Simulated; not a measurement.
Problem. Bk V, configuration [Rn] 5f7 (the NIST ground configuration). All-electron calculation, Dirac Kohn-Sham, OLYP, spin-unpolarised, spherical densities, finite nucleus; open shells are shared between the two j in proportion to 2j + 1; Fermi nuclear charge, rms radius 5.82 fm (estimated from 0.836 A^(1/3) + 0.57 fm). Program: a radial shooting solver on a logarithmic mesh with Libxc functionals. Some entries of the table are withheld. Estimate them.

orbital,occ.,eigenvalue (hartree),<r^2> (bohr^2),<r> (bohr)
1s1/2,2,-4841.112,0.0002250,0.01261
2s1/2,2,-924.5888,0.003282,0.05203
2p1/2,2,-894.4852,0.002229,0.04177
2p3/2,4,-710.9385,0.003387,0.05270
3s1/2,2,-238.6725,0.02127,0.1358
3p1/2,2,-224.6684,0.01897,0.1271
3p3/2,4,-181.7792,0.02502,0.1466
3d3/2,4,-159.5804,(1),0.1260
3d5/2,6,-151.1425,(2),0.1317
4s1/2,2,-63.91946,0.09747,0.2936
4p1/2,2,-57.45112,0.09643,0.2908
4p3/2,4,-45.95940,0.1227,0.3287
4d3/2,4,-35.67589,0.1203,0.3231
4d5/2,6,-33.60024,0.1284,0.3342
4f5/2,6,-20.04264,0.1182,0.3185
4f7/2,8,-19.47698,0.1220,0.3238
5s1/2,2,-15.81596,0.4042,0.6012
5p1/2,2,(3),0.4329,0.6207
5p3/2,4,(4),0.5504,0.7003
5d3/2,4,-6.41694,0.6722,0.7696
5d5/2,6,-5.98077,0.7203,0.7967
6s1/2,2,-3.57057,1.871,1.296
6p1/2,2,-2.76085,2.258,1.421
6p3/2,4,-2.24265,2.976,1.631
5f5/2,3,(5),1.430,1.096
5f7/2,4,(6),1.499,1.122
6d3/2,0,-1.29636,5.269,2.159
6d5/2,0,-1.24851,5.680,2.243
7s1/2,0,-1.22210,9.211,2.891

Solution. 
(1) 3d3/2 <r^2> (bohr^2): 0.01863
(2) 3d5/2 <r^2> (bohr^2): 0.02023
(3) 5p1/2 eigenvalue (hartree): -13.18912
(4) 5p3/2 eigenvalue (hartree): -10.28423
(5) 5f5/2 eigenvalue (hartree): -1.78443
(6) 5f7/2 eigenvalue (hartree): -1.72174

Cost: the run behind this needed 0.28 s on one thread of Arm Neoverse N1. The host was shared, so the time is rough.
